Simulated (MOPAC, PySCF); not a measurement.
C3H8OSi, SMILES `C=C[C@@H](O)[SiH3]` (C–C–C–Si torsion 120°, Si–C–O–H torsion -66°), neutral singlet in the gas phase. 

Cartesian coordinates (Å):
```xyz
13

C     -1.9751     0.4252     0.6034
C     -0.9361     0.5983    -0.2029
C      0.4938     0.5354     0.2086
O      0.6973     0.3685     1.6004
Si     1.4249    -0.8381    -0.7373
H     -2.9894     0.4598     0.2262
H     -1.8498     0.2706     1.6693
H     -1.1018     0.7770    -1.2636
H      0.9782     1.4854    -0.0501
H      0.2752    -0.4545     1.8664
H      2.8823    -0.7316    -0.4739
H      1.1774    -0.7525    -2.2020
H      0.9231    -2.1435    -0.2277
```
Charge 0, spin multiplicity 1.

All levels are single points at this geometry (PBE0-D3(BJ)/def2-TZVP); Pople sets use spherical d functions. Orbital energies aren't observables, and empty levels follow the basis.

B3LYP/6-311+G** in PySCF gives dipole (D) = 1.29.

### Question
Estimate the dipole (D) from each of these levels: PBE0-D3(BJ)/def2-TZVP in PySCF; ωB97X-D3(BJ)/def2-TZVP in PySCF; B3LYP/3-21G in PySCF; BP86/6-31G* in PySCF; SVWN5/6-31G* in PySCF; PM3 in MOPAC; PM6 in MOPAC; PM7 in MOPAC.

### Answer

```
level                            dipole (D)
-------------------------------  ----------
PBE0-D3(BJ)/def2-TZVP in PySCF         1.09
ωB97X-D3(BJ)/def2-TZVP in PySCF        1.16
B3LYP/3-21G in PySCF                   1.27
BP86/6-31G* in PySCF                   1.01
SVWN5/6-31G* in PySCF                  1.05
PM3 in MOPAC                           1.29
PM6 in MOPAC                           1.89
PM7 in MOPAC                           1.64
```
